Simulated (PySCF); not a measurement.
Conformers of CH5BClN (SMILES CNBCl), B3LYP-D3(BJ)/def2-TZVP minima.

A (charge 0, multiplicity 1):
```json
[
 {"atom": "C", "x (Å)": "-1.0303", "y (Å)": "-0.5354", "z (Å)": "-0.0674"},
 {"atom": "N", "x (Å)": "-0.0763", "y (Å)": "0.5558", "z (Å)": "0.0530"},
 {"atom": "B", "x (Å)": "1.3070", "y (Å)": "0.5104", "z (Å)": "0.0690"},
 {"atom": "Cl", "x (Å)": "2.1875", "y (Å)": "-1.0324", "z (Å)": "-0.0678"},
 {"atom": "H", "x (Å)": "-1.6826", "y (Å)": "-0.5826", "z (Å)": "0.8076"},
 {"atom": "H", "x (Å)": "-0.4929", "y (Å)": "-1.4765", "z (Å)": "-0.1483"},
 {"atom": "H", "x (Å)": "-1.6530", "y (Å)": "-0.4140", "z (Å)": "-0.9567"},
 {"atom": "H", "x (Å)": "-0.5009", "y (Å)": "1.4670", "z (Å)": "0.1352"},
 {"atom": "H", "x (Å)": "1.9415", "y (Å)": "1.5076", "z (Å)": "0.1754"}
]
```

B (charge 0, multiplicity 1):
```xyz
9

C     -1.1814    -0.0728     0.2234
N      0.1814    -0.4266    -0.1392
B      1.2677     0.4277    -0.1561
Cl     2.8700    -0.1911    -0.6308
H     -1.5254    -0.6520     1.0837
H     -1.2192     0.9832     0.4840
H     -1.8701    -0.2472    -0.6067
H      0.3129    -1.3937    -0.3977
H      1.1641     1.5726     0.1394
```

Run with PySCF for 3-21G rows. 

**Question.** Rank these by electronic energy (lowest first), as B3LYP/3-21G gives it.

**Answer.** A (0.0 kJ/mol), B (1.4 kJ/mol)
